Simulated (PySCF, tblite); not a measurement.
Isomers of C6H10N2Si. Computed with GFN2-xTB (tblite): harmonic, unscaled wavenumbers at the GFN2-xTB geometry, gas phase. Errors from tens to a few hundred cm⁻¹ against measured bands are possible. Modes of hydrogen on silicon can be 10 to 20 % off. One conformer each.

Electronic energies: PBE0/pcSseg-1 single points on the GFN2-xTB geometries (PySCF, gas phase).

```tsv
SMILES	electronic energy, lowest = 0 (kJ/mol)
C#C[C@@H](C#N)CCN[SiH3]	107.8
C#C[C@H](C#N)C[SiH2]NC	86.1
CN(C)[C@@H]1C=C[Si@H]1C#N	48.2
C#C[C@](C)(CC#N)N[SiH3]	84.1
C#CC(=C)[C@H]1CN[SiH2]N1	29.4
C=C/C(C)=N\[C@@H]([SiH3])C#N	58.6
CN[C@@H]1C=C[C@@H](C#N)[SiH2]1	0.0
```

**Question.** How do GFN2-xTB zero-point energies change the relative energies?

**Answer.** 
```tsv
SMILES	ZPE (kJ/mol)	of it from modes above 1550 cm⁻¹	electronic (kJ/mol)	with ZPE, lowest = 0 (kJ/mol)	lowest mode (cm⁻¹)	rings
CN[C@@H]1C=C[C@@H](C#N)[SiH2]1	381.0	196.5	0.0	0.0	25	1
C#CC(=C)[C@H]1CN[SiH2]N1	378.2	200.9	29.4	26.6	35	1
CN(C)[C@@H]1C=C[Si@H]1C#N	382.2	196.7	48.2	49.4	48	1
C=C/C(C)=N\[C@@H]([SiH3])C#N	366.1	202.7	58.6	43.6	30	0
C#C[C@](C)(CC#N)N[SiH3]	365.4	199.2	84.1	68.4	28	0
C#C[C@H](C#N)C[SiH2]NC	373.1	201.8	86.1	78.1	29	0
C#C[C@@H](C#N)CCN[SiH3]	368.6	197.6	107.8	95.3	28	0
```

The zero-point energies span 16.8 kJ/mol, from `C#C[C@](C)(CC#N)N[SiH3]` to `CN(C)[C@@H]1C=C[Si@H]1C#N`. The lowest isomer stays, but the order above it changes.

**Question.** And how do the electronic energies of GFN2-xTB itself compare?

**Answer.** `CN[C@@H]1C=C[C@@H](C#N)[SiH2]1` 73.3; `C#CC(=C)[C@H]1CN[SiH2]N1` 0.0; `CN(C)[C@@H]1C=C[Si@H]1C#N` 196.8; `C=C/C(C)=N\[C@@H]([SiH3])C#N` 89.3; `C#C[C@](C)(CC#N)N[SiH3]` 71.6; `C#C[C@H](C#N)C[SiH2]NC` 121.0; `C#C[C@@H](C#N)CCN[SiH3]` 92.1 kJ/mol, lowest = 0. Against the energies above, taken from the same isomer `CN[C@@H]1C=C[C@@H](C#N)[SiH2]1`, the largest difference is 102.7 kJ/mol.

**Question.** What do entropy and thermal enthalpy add at 298.15 K and 1 bar (rigid rotor, harmonic oscillator, one conformer each)?

**Answer.** 
```json
{"SMILES": "C#CC(=C)[C@H]1CN[SiH2]N1", "point group": "C1", "symmetry number": "1", "S (J/(mol K))": "417.4", "H − H(0) (kJ/mol)": "29.84", "ZPE + H − H(0) − TS (kJ/mol)": "283.6"}
{"SMILES": "CN(C)[C@@H]1C=C[Si@H]1C#N", "point group": "C1", "symmetry number": "1", "S (J/(mol K))": "428.8", "H − H(0) (kJ/mol)": "31.18", "ZPE + H − H(0) − TS (kJ/mol)": "285.6"}
{"SMILES": "C=C/C(C)=N\\[C@@H]([SiH3])C#N", "point group": "C1", "symmetry number": "1", "S (J/(mol K))": "446.4", "H − H(0) (kJ/mol)": "33.19", "ZPE + H − H(0) − TS (kJ/mol)": "266.2"}
{"SMILES": "C#C[C@](C)(CC#N)N[SiH3]", "point group": "C1", "symmetry number": "1", "S (J/(mol K))": "449.0", "H − H(0) (kJ/mol)": "33.87", "ZPE + H − H(0) − TS (kJ/mol)": "265.4"}
{"SMILES": "C#C[C@H](C#N)C[SiH2]NC", "point group": "C1", "symmetry number": "1", "S (J/(mol K))": "454.2", "H − H(0) (kJ/mol)": "34.04", "ZPE + H − H(0) − TS (kJ/mol)": "271.7"}
{"SMILES": "C#C[C@@H](C#N)CCN[SiH3]", "point group": "C1", "symmetry number": "1", "S (J/(mol K))": "453.5", "H − H(0) (kJ/mol)": "33.23", "ZPE + H − H(0) − TS (kJ/mol)": "266.6"}
```

Not tabulated: `CN[C@@H]1C=C[C@@H](C#N)[SiH2]1` (lowest mode only 25 cm⁻¹).

Wall-clock times with 19 atoms in the input: PBE0/pcSseg-1 NMR shielding in PySCF (7 runs), 39 s to 2.4 min each. They ran on one thread of various Arm Neoverse and Intel Xeon processors. Each time covers all that its run computed. The hosts were shared, so the times are rough.
